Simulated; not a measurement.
Reaction (ligand exchange at the Si–F bond): `F[SiH](F)Cl` + `C[SeH]` → `C[Se][SiH](F)Cl` + H–F

Gas-phase electronic energies from the program, PBE0-D4/def2-TZVP geometries. CBS: MP2 limit from def2 TZ/QZ plus the TZ coupled-cluster correction, frozen cores. This one scheme is used for every species. Functionals use def2-TZVPP. For Se outer-core shells are correlated without core-valence functions, which leaves a few kJ/mol of doubt a bond. Scalar relativity is left out up to krypton. One conformer a species, not always the lowest.

| level | ΔE (kJ/mol) |
| --- | --- |
| BHLYP | 108.1 |
| MP2/def2-QZVPP | 81.5 |

What does CCSD(T)/CBS give? (Best estimate.)

Computed: +84.4 kJ/mol. The listed levels differ from it by 23.7, -2.9 kJ/mol.

Largest T1 diagnostic among the species: 0.011.

The D4 term adds −13.9 kJ/mol with B3LYP and −7.7 kJ/mol with PBE0; it sums over pairs of atoms, weighted by their polarisabilities, and B3LYP, whose exchange is more repulsive, gets the larger term. In def2-TZVPP, CCSD(T) changes the Hartree–Fock value by −27.0 kJ/mol (the triples alone add −4.9 kJ/mol) and MP2 changes it by −34.0 kJ/mol.

B3LYP here is the variant with VWN-RPA as its local correlation; programs differ in this.

CCSD(T)/CBS has its own doubt, a few kJ/mol and more with outer-core shells, so smaller differences from it don't rank the levels.

Wall times of runs on species here (2 to 9 atoms): CCSD(T)/def2-QZVPP single point, 0.75 s on 2 threads; MP2/def2-QZVPP single point (3 runs), 9.5 to 44 s each on 2 to 4 threads; PBE0-D4/def2-TZVP relaxation (4 runs), 0.76 to 99 s each on 2 to 4 threads; PBE0-D4/def2-TZVP vibrational analysis (4 runs), 1.2 s to 5.1 min each on 2 to 4 threads. The processor wasn't recorded. The program was a development build.
